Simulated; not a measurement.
Consider the formal exchange of groups at a Te–Si bond: `[NH2][AlH][SiH2][TeH]` + `FC1C=N1` → `FC1N=C1[TeH]` + `[NH2][AlH][SiH3]`.

Gas-phase electronic energies from the program, PBE0-D4/def2-TZVP geometries. CCSD(T)/CBS is the MP2 limit (def2-TZVPP, def2-QZVPP) plus CCSD(T) − MP2 in def2-TZVPP, frozen cores. DFT in def2-TZVPP. def2 core potentials past Kr. For Te outer-core shells are correlated without core-valence functions, which leaves a few kJ/mol of doubt a bond. One conformer a species, not always the lowest.

(1) Is it downhill or uphill in electronic energy at CCSD(T)/CBS, and by how much? (An estimate is asked.)

(2) What do these levels give: PBE-D4, PBE0, HF/def2-TZVPP, SCS-MP2/def2-TZVPP, HF/def2-QZVPP, CCSD/CBS(def2)? (Best estimate.)

Largest T1 diagnostic among the species: 0.013.

Results:

(1) Computed: Uphill: ΔE = +0.82 eV.

(2) The program gave: PBE-D4 0.72, PBE0 0.80, HF/def2-TZVPP 0.85, SCS-MP2/def2-TZVPP 0.73, HF/def2-QZVPP 0.84, CCSD/CBS(def2) 0.84 eV.

In def2-TZVPP, CCSD(T) changes the Hartree–Fock value by −0.10 eV (the triples alone add −0.02 eV) and MP2 changes it by −0.08 eV. From PBE to PBE0 (25 % exact exchange), in def2-TZVPP and without D4, ΔE moves by +0.10 eV.

Wall times of runs on species here (6 to 10 atoms): PBE-D4/def2-TZVPP single point (4 runs), 1.4 to 2.1 s each; PBE0-D4/def2-TZVP vibrational analysis (3 runs), 44 to 85 s each. They ran on 2 to 4 threads of various AMD EPYC, Arm Neoverse and Intel Xeon processors (where recorded). Some hosts were shared, and the program was a development build.
